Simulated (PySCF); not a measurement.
diethyl ether (C4H10O), SMILES CCOCC. Atoms are numbered in the order given.

```xyz
15

C      2.2941     0.4231    -0.1409
C      0.8062     0.6703    -0.0710
O      0.1780    -0.4971     0.3787
C     -1.1990    -0.3825     0.6076
C     -2.0348    -0.3453    -0.6601
H      2.6844     0.1454     0.8493
H      2.5132    -0.4011    -0.8357
H      2.8236     1.3225    -0.4883
H      0.5854     1.5124     0.6193
H      0.4273     0.9745    -1.0676
H     -1.4109     0.5128     1.2292
H     -1.4786    -1.2621     1.2090
H     -3.1073    -0.3540    -0.4123
H     -1.8177    -1.2240    -1.2863
H     -1.8419     0.5573    -1.2595
```

Coordinates come from a PBE0-D3(BJ)/def2-SVP optimisation. Other conformers were not sampled.

Two levels are set side by side: PBE/pcSseg-1 (PySCF) and PBE0/pcSseg-1 (PySCF). GIAO shifts against H2O (¹⁷O), TMS (¹H), TMS (¹³C) at the same level; non-relativistic, no solvent, atoms listed together averaged. Differences are taken from unrounded values.

| quantity | PBE0 | PBE | PBE minus PBE0 |
|---|---|---|---|
| δ(¹⁷O) of O3 (ppm) | 52.2 | 69.6 | 17.4 |

Rough cost on one machine, each run with all the roots and properties that it gave: PBE0 against PBE within a factor of 2.
